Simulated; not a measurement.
Reactions of `C#C[SiH](OC)OC`.

Program: an electronic-structure code. Geometries: PBE0-D4/def2-TZVP. ΔE: electronic, gas phase. CCSD(T)/CBS is the MP2 limit (def2-TZVPP, def2-QZVPP) plus CCSD(T) − MP2 in def2-TZVPP, frozen cores. This one scheme is used for every species. Functionals use def2-TZVPP. For Br, Mg outer-core shells are correlated without core-valence functions, which leaves a few kJ/mol of doubt a bond. Scalar relativity is left out up to krypton. One conformer a species, not always the lowest.

```
                                                                       reaction  ωB97X-V (kcal/mol)  CCSD/CBS(def2) (kcal/mol)  r2SCAN-D4 (kcal/mol)
            `C#C[SiH](OC)OC` + `[F][AlH][F]` → `CO[SiH](F)OC` + `C#[C][AlH][F]`                 1.0                        1.2                   1.2
`C#C[SiH](OC)OC` + `N#[C][Al]([F])[F]` → `CO[SiH](C#N)OC` + `C#[C][Al]([F])[F]`                -0.3                       -0.3                  -0.5
                               `C#C[SiH](OC)OC` + HCl → `CO[SiH](Cl)OC` + `C#C`               -16.3                      -16.1                 -16.2
                                   `C#C[SiH](OC)OC` + H₂ → `CO[SiH2]OC` + `C#C`                 5.4                        5.2                   7.6
                          `C#C[SiH](OC)OC` + `C=CC` → `C=CC[SiH](OC)OC` + `C#C`                 9.7                       10.2                  10.4
`C#C[SiH](OC)OC` + `[F][Al]([SH])[Cl]` → `C#C[SiH](Cl)OC` + `C[O][Al]([F])[SH]`                 7.2                        7.6                   7.1
                               `C#C[SiH](OC)OC` + HBr → `CO[SiH](Br)OC` + `C#C`               -14.8                      -15.4                 -14.8
          `C#C[SiH](OC)OC` + `[NH2][Mg][F]` → `C#C[SiH](F)OC` + `C[O][Mg][NH2]`                 5.5                        4.1                   4.8
                                          `C#C[SiH](OC)OC` → `C#C` + `CO[Si]OC`                46.3                       45.3                  47.8
                                         `C#C[SiH](OC)OC` → `C#COC` + `CO[SiH]`                99.1                      101.2                 100.9
```

**Question.** Give the CCSD(T)/CBS values in the same order. (Estimate.)

**Answer.** The calculation gave: 1.7, -0.1, -15.8, 6.3, 10.0, 7.5, -15.1, 4.5, 45.2, 101.2 kcal/mol.

Largest T1 diagnostic: 0.015, for `CO[SiH]`.

Wall-clock times of runs on species here (2 to 20 atoms): PBE0-D4/def2-TZVPP single point (25 runs), 0.05 to 14 s each on 2 to 4 threads, plus one NVIDIA H100 GPU for 7 of the runs; wB97X-V/def2-TZVPP single point (25 runs), 0.15 to 20 s each on 2 to 4 threads, plus one NVIDIA H100 GPU for 7 of the runs; CCSD(T)/def2-TZVPP single point (25 runs), 0.1 s to 4.5 min each on 2 to 4 threads, plus one NVIDIA H100 GPU for 8 of the runs; PBE0-D4/def2-TZVP vibrational analysis (17 runs), 0.15 s to 3.4 min each on 2 to 4 threads. They ran on various AMD EPYC, Arm Neoverse and Intel Xeon processors (where recorded). Some hosts and some GPUs were shared, so the times are rough. The program was a development build.
